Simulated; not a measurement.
Cost and result for the atomization energy of CH4FNSi (`FC1N[SiH2]1`) (8 atoms, 8 bonds).

Z-matrix (Å, degrees):
```
C
N 1 1.422
Si 1 1.850 2 61.2
F 1 1.380 2 114.9 3 116.1
H 1 1.091 2 118.4 3 -114.4
H 2 1.006 1 124.7 3 143.5
H 3 1.478 1 123.7 2 97.3
H 3 1.483 1 120.1 2 -105.1
```

Charge 0, multiplicity 1. Geometry: relaxed with PBE0-D4/def2-TZVP. Program: an electronic-structure code. All runs use 2 threads of an Arm Neoverse V1 on a shared host. Times are those of one run each, without the atoms' runs, and a repeat can differ threefold. Electronic energies, without spin–orbit coupling; frozen cores. CCSD(T)/CBS adds CCSD(T) − MP2 in def2-TZVPP to the MP2 limit, and its time is that of the two runs behind it. T1 = 0.013. HSE06 is the plane-wave form, built on full-range PBE exchange.

CCSD(T)/CBS is a level of theory with its own doubt, some kJ/mol a heavy atom from the limit and from the frozen cores, so smaller differences don't rank the functionals.

```csv
level,functions,wall time,atomization (kJ/mol),difference from CCSD(T)/CBS,per bond
BLYP-D4/def2-TZVPP,191,2.2 s,2760.5,19.7,2.5
CCSD(T)/def2-SVP,80,2.5 s,2533.7,-207.1,-25.9
BHLYP-D4/def2-TZVPP,191,2.8 s,2636.5,-104.3,-13.0
PBE0-D4/def2-TZVPP,191,3.7 s,2748.6,7.8,1.0
HSE06-D4/def2-TZVPP,191,3.8 s,2751.2,10.4,1.3
B2PLYP/def2-TZVPP,191,4.6 s,2712.2,-28.6,-3.6
PBE-QIDH/def2-TZVPP,191,5 s,2711.9,-28.9,-3.6
r2SCAN-D4/def2-TZVPP (with forces),191,5.5 s,2747.5,6.7,0.8
ωB97X-V/def2-TZVPP,191,8 s,2768.1,27.3,3.4
B97M-V/def2-TZVPP,191,9.5 s,2751.2,10.4,1.3
MP2/def2-QZVPP,361,16 s,2760.4,19.6,2.5
CCSD(T)/def2-TZVPP,191,60 s,2648.3,-92.5,-11.6
CCSD(T)/CBS(def2),–,76 s,2740.8,0.0,0.0
```

Leaving LDA and LC-ωPBE aside and taking each functional with its dispersion term where it has one, the values, not all of them listed here, spread over 189.3 kJ/mol, from BHLYP-D4 to PBE-D4. LDA lies +407.3 kJ/mol from PBE without D4, its usual overbinding. From r2SCAN to r2SCAN0 (25 % exact exchange), in def2-TZVPP and without D4, the atomization energy moves by −62.7 kJ/mol: exact exchange takes away binding that semilocal exchange gives to molecules. In def2-TZVPP, CCSD(T) changes the Hartree–Fock value by +801.2 kJ/mol (the triples alone add +50.6 kJ/mol) and MP2 changes it by +857.7 kJ/mol; breaking electron pairs costs correlation energy, which Hartree–Fock lacks.
